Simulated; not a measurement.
```yaml
crystal:
  periodic: [false, false, false]
  atoms:
    - {symbol: Hg, position_ang: [0.806174, 0.023697, -0.024511]}
    - {symbol: O, position_ang: [0.923704, -1.589432, 1.380693]}
    - {symbol: C, position_ang: [-0.004068, -1.548630, 2.402001]}
    - {symbol: H, position_ang: [-1.067616, -1.656413, 2.116191]}
    - {symbol: H, position_ang: [-0.098808, -0.525558, 3.009158]}
    - {symbol: H, position_ang: [0.275130, -2.336068, 3.082639]}
    - {symbol: O, position_ang: [0.861072, 1.537700, -1.408955]}
    - {symbol: C, position_ang: [-0.291308, 1.461990, -2.494440]}
    - {symbol: H, position_ang: [-1.404988, 1.640524, -1.979964]}
    - {symbol: H, position_ang: [-0.205397, 0.424772, -2.936737]}
    - {symbol: H, position_ang: [0.215637, 2.276671, -3.050693]}
basis:
  gaussian: {orbitals: def2-SVPD}
magnetization: {spin_polarized: true, initial_magnetization: 0}
hamiltonian: {xc: {name: PBEsol}, dispersion: d4}
scf: {omitted_lower_state_checks: [starts]}
```

```sh
$ dft run in.yaml --threads 4 --pin off --events-out ev --progress --plain --max-ram 8704MiB
```

Output, abridged:

```
Functional definition: PBEsol
1415 factors; their error is unknown
mean field evaluation 1: about -10384.0510 eV, gradient 6.2e1 eV
mean field evaluation 2: about -10220.6781 eV, gradient 1.7e2 eV
mean field evaluation 4: about -10399.8128 eV, gradient 2.1e1 eV
mean field evaluation 8: about -10401.5914 eV, gradient 3.0e-1 eV
mean field evaluation 16: about -10401.5159 eV, gradient 1.7e-3 eV
mean field -10401.51586136 eV, -382.2486575045 hartree, gradient 2.7e-5 eV, S^2 0.000000; 0 other end points of the search recorded, 0 dependent functions left out
reference -10401.51591084 eV, -382.2486593226 hartree; 27, 27 occupied and 142, 142 virtual orbitals, 1415 factors
Total energy: -10401.57790622 eV, -382.2509376109 hartree
Checks for a lower state left out: starts
```

Run time 3.6 s (4 threads of Intel Xeon Platinum 8259CL on a shared host).

In the def2 sets Hg takes a core potential; there is no spin–orbit coupling.
